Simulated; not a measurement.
F₆In₂, singlet, at a GFN2-xTB geometry (such geometries of metal compounds can be far from the true shape) (core potentials on In); B3LYP/def2-SVP run with an electronic-structure code.

The input:
Input:
```yaml
crystal:
  periodic: [false, false, false]
  atoms:
    - {symbol: In, position_ang: [1.74099169, -0.01457952, -0.01075357]}
    - {symbol: In, position_ang: [-1.74099169, 0.01457952, 0.01075357]}
    - {symbol: F, position_ang: [0.01100929, 1.31810804, -0.00467725]}
    - {symbol: F, position_ang: [2.57153792, 0.70450355, 1.59715992]}
    - {symbol: F, position_ang: [2.53945477, -0.74730434, -1.62872896]}
    - {symbol: F, position_ang: [-0.01100929, -1.31810804, 0.00467725]}
    - {symbol: F, position_ang: [-2.55148641, -0.69320596, 1.63384055]}
    - {symbol: F, position_ang: [-2.55950628, 0.73600675, -1.60227151]}
basis:
  gaussian:
    orbitals: def2-SVP
hamiltonian:
  xc: b3lyp
magnetization: {spin_polarized: true}
```

Problem. Write the output that the program gives for this input, abridged.

Solution. 
```
Functional definition: B3LYP
1434 factors; integrals over basis functions are off by at most 4.0e-4 eV
mean field evaluation 1: about -26631.1110 eV, gradient 6.2e1 eV
mean field evaluation 2: about -26584.5864 eV, gradient 1.3e2 eV
mean field evaluation 4: about -26643.9465 eV, gradient 7.1e0 eV
mean field evaluation 8: about -26644.1930 eV, gradient 1.4e-1 eV
mean field evaluation 16: about -26644.1931 eV, gradient 5.0e-5 eV
mean field -26644.19311258 eV, -979.1560368044 hartree, gradient 3.0e-5 eV, S^2 0.000000; 0 other end points of the search recorded, 0 dependent functions left out
reference -26644.19345328 eV, -979.1560493251 hartree; 48, 48 occupied and 88, 88 virtual orbitals, 1434 factors
Total energy: -26644.19345328 eV, -979.1560493251 hartree
```
